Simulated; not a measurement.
**Nudged elastic band run: BCl3H2S**

The input (input.yaml):

```yaml
crystal:
  periodic: [false, false, false]
  atoms:
    - { symbol: B, position_ang: [0.046658, 0.377719, -0.008289] }
    - { symbol: Cl, position_ang: [-0.057558, 0.729351, 1.715374] }
    - { symbol: Cl, position_ang: [1.585075, 0.494491, -0.834615] }
    - { symbol: Cl, position_ang: [-1.432271, 0.102098, -0.92112] }
    - { symbol: S, position_ang: [0.322519, -2.853259, 0.661642] }
    - { symbol: H, position_ang: [-0.971548, -2.821717, 0.241959] }
    - { symbol: H, position_ang: [-0.010675, -2.277584, 1.848451] }
basis:
  gaussian: { orbitals: def2-SVP }
hamiltonian:
  xc: pbe
  dispersion: d4
neb:
  order_check: false
  images: 5
  f_tol: 0.05
  max_iterations: 60
  max_displacement: 0.5
  optimiser: fire
  final_atoms:
    - { symbol: B, position_ang: [0.11329854, -0.64864633, -0.61470005] }
    - { symbol: Cl, position_ang: [-0.16276709, 0.04271134, 2.89639604] }
    - { symbol: Cl, position_ang: [1.57418555, 0.29165575, -0.85140032] }
    - { symbol: Cl, position_ang: [-1.45394765, -0.01399864, -1.08462057] }
    - { symbol: S, position_ang: [0.31103841, -2.30514163, 0.10971247] }
    - { symbol: H, position_ang: [-1.01403585, -2.62523677, 0.1068831] }
    - { symbol: H, position_ang: [0.11442809, -0.99024472, 2.14113133] }
  initial_path:
    images:
      - { positions_ang: [[0.046658, 0.377719, -0.008289], [-0.057558, 0.729351, 1.715374], [1.585075, 0.494491, -0.834615], [-1.432271, 0.102098, -0.92112], [0.322519, -2.853259, 0.661642], [-0.971548, -2.821717, 0.241959], [-0.010675, -2.277584, 1.848451]] }
      - { positions_ang: [[0.03177514, 0.25281083, -0.00306104], [-0.03958338, 0.48129892, 1.88268799], [1.59510933, 0.332529, -0.86256785], [-1.49031713, 0.07218692, -0.92297011], [0.244801, -2.59514125, 0.66825267], [-0.86999203, -2.84164993, 0.10095523], [0.01040706, -1.95093548, 1.8401051]] }
      - { positions_ang: [[0.01689228, 0.12790266, 0.00216691], [-0.02160875, 0.23324684, 2.05000199], [1.60514366, 0.17056699, -0.89052069], [-1.54836326, 0.04227584, -0.92482022], [0.16708301, -2.3370235, 0.67486335], [-0.76843606, -2.86158287, -0.04004854], [0.03148912, -1.62428696, 1.83175919]] }
      - { positions_ang: [[0.00200942, 0.00299449, 0.00739487], [-0.00363413, -0.01480524, 2.21731598], [1.615178, 0.00860499, -0.91847354], [-1.60640938, 0.01236475, -0.92667032], [0.08936501, -2.07890575, 0.68147402], [-0.6668801, -2.8815158, -0.18105231], [0.05257118, -1.29763844, 1.82341329]] }
      - { positions_ang: [[0.03910579, -0.21421912, -0.1999701], [-0.05667845, 0.00436695, 2.443676], [1.60151385, 0.10295524, -0.8961158], [-1.5555888, 0.00357696, -0.97932041], [0.16325614, -2.15431771, 0.49088684], [-0.78259868, -2.79608946, -0.08507384], [0.07319015, -1.19517387, 1.9293193]] }
      - { positions_ang: [[0.07620217, -0.43143272, -0.40733507], [-0.10972277, 0.02353915, 2.67003602], [1.5878497, 0.1973055, -0.87375806], [-1.50476823, -0.00521084, -1.03197049], [0.23714728, -2.22972967, 0.30029965], [-0.89831727, -2.71066311, 0.01090463], [0.09380912, -1.09270929, 2.03522531]] }
      - { positions_ang: [[0.11329854, -0.64864633, -0.61470005], [-0.16276709, 0.04271134, 2.89639604], [1.57418555, 0.29165575, -0.85140032], [-1.45394765, -0.01399864, -1.08462057], [0.31103841, -2.30514163, 0.10971247], [-1.01403585, -2.62523677, 0.1068831], [0.11442809, -0.99024472, 2.14113133]] }
```

Run as:

```bash
$ dft run input.yaml --threads 2 --pin off --max-ram 3072MiB --backend cpu --events-out ev --progress --plain --runs-dir out
```

Output, in part (warnings, iteration lines, the closing report on the highest movable image, with atoms numbered from 0):

```
NEB end point (image 0): max|allowed force component| = 6.598e-3 eV/Å (the criterion of neb.relax_end_points is 1.000e-2)
NEB end point (image 6): max|allowed force component| = 1.822e-2 eV/Å (the criterion of neb.relax_end_points is 1.000e-2)
NEB iter   1: max|band force component| = 6.243e0 eV/Å  barrier→ = 3.5883 eV  barrier← = 3.5169 eV  Δτ_max = 0.0913 Å  (175 SCF iters)
NEB iter   2: max|band force component| = 3.027e0 eV/Å  barrier→ = 2.4355 eV  barrier← = 2.3641 eV  Δτ_max = 0.1319 Å  (129 SCF iters)
NEB iter   3: max|band force component| = 2.823e0 eV/Å  barrier→ = 1.6694 eV  barrier← = 1.5980 eV  Δτ_max = 0.0496 Å  (140 SCF iters)
NEB iter   4: max|band force component| = 1.721e0 eV/Å  barrier→ = 1.4009 eV  barrier← = 1.3295 eV  Δτ_max = 0.0576 Å  (126 SCF iters)
NEB iter   5: max|band force component| = 1.247e0 eV/Å  barrier→ = 1.2447 eV  barrier← = 1.1733 eV  Δτ_max = 0.0245 Å  (130 SCF iters)
NEB iter   6: max|band force component| = 1.037e0 eV/Å  barrier→ = 1.1339 eV  barrier← = 1.0625 eV  Δτ_max = 0.0387 Å  (127 SCF iters)
NEB iter   7: max|band force component| = 1.030e0 eV/Å  barrier→ = 1.0343 eV  barrier← = 0.9629 eV  Δτ_max = 0.0162 Å  (126 SCF iters)
NEB iter   8: max|band force component| = 6.196e-1 eV/Å  barrier→ = 0.9890 eV  barrier← = 0.9176 eV  Δτ_max = 0.0254 Å  (125 SCF iters)
NEB iter   9: max|band force component| = 6.940e-1 eV/Å  barrier→ = 0.9371 eV  barrier← = 0.8657 eV  Δτ_max = 0.0284 Å  (126 SCF iters)
NEB iter  10: max|band force component| = 7.285e-1 eV/Å  barrier→ = 0.8786 eV  barrier← = 0.8072 eV  Δτ_max = 0.0339 Å  (123 SCF iters)
NEB iter  11: max|band force component| = 4.232e-1 eV/Å  barrier→ = 0.8146 eV  barrier← = 0.7432 eV  CI = image 3  Δτ_max = 0.0383 Å  (122 SCF iters)
NEB iter  12: max|band force component| = 5.590e-1 eV/Å  barrier→ = 0.7785 eV  barrier← = 0.7071 eV  CI = image 3  Δτ_max = 0.0104 Å  (124 SCF iters)
NEB iter  13: max|band force component| = 3.032e-1 eV/Å  barrier→ = 0.7717 eV  barrier← = 0.7003 eV  CI = image 3  Δτ_max = 0.0146 Å  (129 SCF iters)
NEB iter  14: max|band force component| = 4.845e-1 eV/Å  barrier→ = 0.7663 eV  barrier← = 0.6949 eV  CI = image 3  Δτ_max = 0.0071 Å  (126 SCF iters)
NEB iter  15: max|band force component| = 2.235e-1 eV/Å  barrier→ = 0.7622 eV  barrier← = 0.6908 eV  CI = image 3  Δτ_max = 0.0097 Å  (130 SCF iters)
NEB iter  16: max|band force component| = 3.268e-1 eV/Å  barrier→ = 0.7573 eV  barrier← = 0.6859 eV  CI = image 3  Δτ_max = 0.0115 Å  (129 SCF iters)
NEB iter  17: max|band force component| = 3.575e-1 eV/Å  barrier→ = 0.7505 eV  barrier← = 0.6791 eV  CI = image 3  Δτ_max = 0.0157 Å  (126 SCF iters)
NEB iter  18: max|band force component| = 1.977e-1 eV/Å  barrier→ = 0.7411 eV  barrier← = 0.6697 eV  CI = image 3  Δτ_max = 0.0193 Å  (126 SCF iters)
NEB iter  19: max|band force component| = 3.078e-1 eV/Å  barrier→ = 0.7325 eV  barrier← = 0.6611 eV  CI = image 3  Δτ_max = 0.0205 Å  (125 SCF iters)
NEB iter  20: max|band force component| = 2.576e-1 eV/Å  barrier→ = 0.7236 eV  barrier← = 0.6522 eV  CI = image 3  Δτ_max = 0.0244 Å  (127 SCF iters)
NEB iter  21: max|band force component| = 1.586e-1 eV/Å  barrier→ = 0.7134 eV  barrier← = 0.6420 eV  CI = image 3  Δτ_max = 0.0305 Å  (125 SCF iters)
NEB iter  22: max|band force component| = 2.270e-1 eV/Å  barrier→ = 0.7045 eV  barrier← = 0.6331 eV  CI = image 3  Δτ_max = 0.0368 Å  (126 SCF iters)
NEB iter  23: max|band force component| = 1.290e-1 eV/Å  barrier→ = 0.6954 eV  barrier← = 0.6240 eV  CI = image 3  Δτ_max = 0.0423 Å  (126 SCF iters)
NEB iter  24: max|band force component| = 1.971e-1 eV/Å  barrier→ = 0.6879 eV  barrier← = 0.6165 eV  CI = image 3  Δτ_max = 0.0068 Å  (124 SCF iters)
NEB iter  25: max|band force component| = 1.520e-1 eV/Å  barrier→ = 0.6857 eV  barrier← = 0.6143 eV  CI = image 3  Δτ_max = 0.0047 Å  (130 SCF iters)
NEB iter  26: max|band force component| = 1.439e-1 eV/Å  barrier→ = 0.6841 eV  barrier← = 0.6127 eV  CI = image 3  Δτ_max = 0.0045 Å  (127 SCF iters)
NEB iter  27: max|band force component| = 1.381e-1 eV/Å  barrier→ = 0.6828 eV  barrier← = 0.6114 eV  CI = image 3  Δτ_max = 0.0088 Å  (120 SCF iters)
NEB iter  28: max|band force component| = 1.241e-1 eV/Å  barrier→ = 0.6803 eV  barrier← = 0.6089 eV  CI = image 3  Δτ_max = 0.0125 Å  (118 SCF iters)
NEB iter  29: max|band force component| = 1.181e-1 eV/Å  barrier→ = 0.6770 eV  barrier← = 0.6056 eV  CI = image 3  Δτ_max = 0.0165 Å  (122 SCF iters)
NEB iter  30: max|band force component| = 1.137e-1 eV/Å  barrier→ = 0.6733 eV  barrier← = 0.6019 eV  CI = image 3  Δτ_max = 0.0203 Å  (121 SCF iters)
NEB iter  31: max|band force component| = 1.053e-1 eV/Å  barrier→ = 0.6692 eV  barrier← = 0.5978 eV  CI = image 3  Δτ_max = 0.0238 Å  (123 SCF iters)
NEB iter  32: max|band force component| = 9.437e-2 eV/Å  barrier→ = 0.6649 eV  barrier← = 0.5935 eV  CI = image 3  Δτ_max = 0.0298 Å  (123 SCF iters)
NEB iter  33: max|band force component| = 1.033e-1 eV/Å  barrier→ = 0.6602 eV  barrier← = 0.5888 eV  CI = image 3  Δτ_max = 0.0356 Å  (125 SCF iters)
NEB iter  34: max|band force component| = 1.033e-1 eV/Å  barrier→ = 0.6550 eV  barrier← = 0.5836 eV  CI = image 3  Δτ_max = 0.0408 Å  (124 SCF iters)
NEB iter  35: max|band force component| = 2.044e-1 eV/Å  barrier→ = 0.6500 eV  barrier← = 0.5786 eV  CI = image 3  Δτ_max = 0.0466 Å  (123 SCF iters)
NEB iter  36: max|band force component| = 4.381e-1 eV/Å  barrier→ = 0.6459 eV  barrier← = 0.5745 eV  CI = image 3  Δτ_max = 0.0075 Å  (125 SCF iters)
NEB iter  37: max|band force component| = 8.512e-2 eV/Å  barrier→ = 0.6453 eV  barrier← = 0.5739 eV  CI = image 3  Δτ_max = 0.0084 Å  (128 SCF iters)
NEB iter  38: max|band force component| = 3.949e-1 eV/Å  barrier→ = 0.6455 eV  barrier← = 0.5741 eV  CI = image 3  Δτ_max = 0.0017 Å  (130 SCF iters)
NEB iter  39: max|band force component| = 3.052e-1 eV/Å  barrier→ = 0.6453 eV  barrier← = 0.5739 eV  CI = image 3  Δτ_max = 0.0029 Å  (97 SCF iters)
NEB iter  40: max|band force component| = 1.500e-1 eV/Å  barrier→ = 0.6452 eV  barrier← = 0.5738 eV  CI = image 3  Δτ_max = 0.0035 Å  (105 SCF iters)
NEB iter  41: max|band force component| = 7.288e-2 eV/Å  barrier→ = 0.6451 eV  barrier← = 0.5737 eV  CI = image 3  Δτ_max = 0.0003 Å  (108 SCF iters)
NEB iter  42: max|band force component| = 7.290e-2 eV/Å  barrier→ = 0.6451 eV  barrier← = 0.5737 eV  CI = image 3  Δτ_max = 0.0007 Å  (88 SCF iters)
NEB iter  43: max|band force component| = 7.291e-2 eV/Å  barrier→ = 0.6450 eV  barrier← = 0.5736 eV  CI = image 3  Δτ_max = 0.0010 Å  (91 SCF iters)
NEB iter  44: max|band force component| = 7.281e-2 eV/Å  barrier→ = 0.6450 eV  barrier← = 0.5736 eV  CI = image 3  Δτ_max = 0.0013 Å  (96 SCF iters)
NEB iter  45: max|band force component| = 7.252e-2 eV/Å  barrier→ = 0.6450 eV  barrier← = 0.5736 eV  CI = image 3  Δτ_max = 0.0016 Å  (95 SCF iters)
NEB iter  46: max|band force component| = 7.195e-2 eV/Å  barrier→ = 0.6449 eV  barrier← = 0.5735 eV  CI = image 3  Δτ_max = 0.0019 Å  (93 SCF iters)
NEB iter  47: max|band force component| = 7.103e-2 eV/Å  barrier→ = 0.6448 eV  barrier← = 0.5734 eV  CI = image 3  Δτ_max = 0.0024 Å  (94 SCF iters)
NEB iter  48: max|band force component| = 6.966e-2 eV/Å  barrier→ = 0.6447 eV  barrier← = 0.5733 eV  CI = image 3  Δτ_max = 0.0031 Å  (96 SCF iters)
NEB iter  49: max|band force component| = 6.784e-2 eV/Å  barrier→ = 0.6446 eV  barrier← = 0.5732 eV  CI = image 3  Δτ_max = 0.0039 Å  (101 SCF iters)
NEB iter  50: max|band force component| = 6.576e-2 eV/Å  barrier→ = 0.6445 eV  barrier← = 0.5731 eV  CI = image 3  Δτ_max = 0.0049 Å  (107 SCF iters)
NEB iter  51: max|band force component| = 6.363e-2 eV/Å  barrier→ = 0.6443 eV  barrier← = 0.5729 eV  CI = image 3  Δτ_max = 0.0061 Å  (110 SCF iters)
NEB iter  52: max|band force component| = 6.145e-2 eV/Å  barrier→ = 0.6441 eV  barrier← = 0.5727 eV  CI = image 3  Δτ_max = 0.0077 Å  (110 SCF iters)
NEB iter  53: max|band force component| = 5.875e-2 eV/Å  barrier→ = 0.6439 eV  barrier← = 0.5725 eV  CI = image 3  Δτ_max = 0.0095 Å  (119 SCF iters)
NEB iter  54: max|band force component| = 5.502e-2 eV/Å  barrier→ = 0.6437 eV  barrier← = 0.5723 eV  CI = image 3  Δτ_max = 0.0117 Å  (117 SCF iters)
NEB iter  55: max|band force component| = 5.084e-2 eV/Å  barrier→ = 0.6434 eV  barrier← = 0.5720 eV  CI = image 3  Δτ_max = 0.0142 Å  (121 SCF iters)
NEB iter  56: max|band force component| = 4.754e-2 eV/Å  barrier→ = 0.6431 eV  barrier← = 0.5717 eV  CI = image 3  Δτ_max = 0.0000 Å  (248 SCF iters)
Total energy: -49078.28808522 eV, -1803.5938206733 hartree
Atom 0 at     0.068007    -0.404846    -0.096136 Å, force    -0.003654     0.000532    -0.001542 eV/Å
Atom 1 at    -0.145657     0.107619     2.030528 Å, force    -0.009323    -0.006481    -0.003231 eV/Å
Atom 2 at     1.578662     0.354257    -0.649681 Å, force    -0.000919     0.000617     0.005533 eV/Å
Atom 3 at    -1.472385     0.003673    -0.890935 Å, force     0.002208     0.006277    -0.009612 eV/Å
Atom 4 at     0.329309    -2.310327     0.315056 Å, force    -0.001320    -0.000711    -0.005718 eV/Å
Atom 5 at    -0.992794    -2.643531     0.274474 Å, force    -0.002670     0.003098     0.015506 eV/Å
Atom 6 at     0.117057    -1.355746     1.720097 Å, force     0.015677    -0.003333    -0.000936 eV/Å
Dipole moment:    -0.147366    -0.421469     0.162341 e Å
```

The run converged. Another band between the same ends (5 images) ends at a top of the same energy, where a vibrational analysis finds 1 clearly imaginary mode. The orbitals stay closed-shell, which can raise the energy where a bond breaks towards radicals; this wasn't checked here.

Final band (atoms are numbered from 1 in the order of the input):

```tsv
image	path coordinate (Å)	energy (kcal/mol)	B1–Cl2 (Å)	S5–H7 (Å)	B1–S5 (Å)
0	0.00	0.0	1.76	1.36	3.31
1	0.59	1.2	1.79	1.36	2.62
2	1.19	4.9	1.87	1.39	2.20
3	1.78	14.8	2.20	1.71	1.97
4	2.22	8.0	2.68	2.05	1.86
5	2.67	2.6	3.18	2.33	1.83
6	3.11	1.6	3.59	2.43	1.82
```

Time of the run: 9.9 min on 2 threads of Intel(R) Xeon(R) Platinum 8259CL CPU @ 2.50GHz (Skylake/Cascade Lake), with other jobs on the host, peak memory 0.18 GiB.
